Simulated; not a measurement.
C2Cl3 (SMILES Cl[C]=C(Cl)Cl), doublet, geometry from GFN2-xTB, with bond 5-2 at 1.5 times its length; B3LYP/3-21G.

The program was given this input:
Input:
```yaml
crystal:
  periodic: [false, false, false]
  atoms:
    - {symbol: C, position_ang: [-0.01280289, 0.20464514, 1.02473773]}
    - {symbol: C, position_ang: [0.00168582, 0.32335442, -0.26381268]}
    - {symbol: Cl, position_ang: [-0.02139799, -0.94010326, 2.18439863]}
    - {symbol: Cl, position_ang: [0.02057196, -1.07353155, -1.37258546]}
    - {symbol: Cl, position_ang: [0.00628162, 2.57924582, -1.48865608]}
basis:
  gaussian:
    orbitals: 3-21G.json
hamiltonian:
  xc: b3lyp
magnetization: {spin_polarized: true, initial_magnetization: 1}
```
The basis file holds 3-21G in the JSON format of the Basis Set Exchange.

### Question
Predict the main parts of the log of this run.

### Answer

```
Functional definition: B3LYP
673 factors; integrals over basis functions are off by at most 2.8e-4 eV
mean field evaluation 1: about -39442.0187 eV, gradient 1.7e1 eV
mean field evaluation 2: about -39417.4023 eV, gradient 5.2e1 eV
mean field evaluation 4: about -39444.4529 eV, gradient 3.2e0 eV
mean field evaluation 8: about -39444.6039 eV, gradient 4.6e-1 eV
mean field evaluation 16: about -39444.6913 eV, gradient 2.4e-3 eV
mean field evaluation 32: about -39444.5017 eV, gradient 1.8e0 eV
mean field -39444.69130575 eV, -1449.5656689142 hartree, gradient 1.3e-5 eV, S^2 0.848607; 4 other end points of the search recorded, 0 dependent functions left out
reference -39444.69155153 eV, -1449.5656779465 hartree; 32, 31 occupied and 25, 26 virtual orbitals, 673 factors
Total energy: -39444.69155153 eV, -1449.5656779465 hartree
```
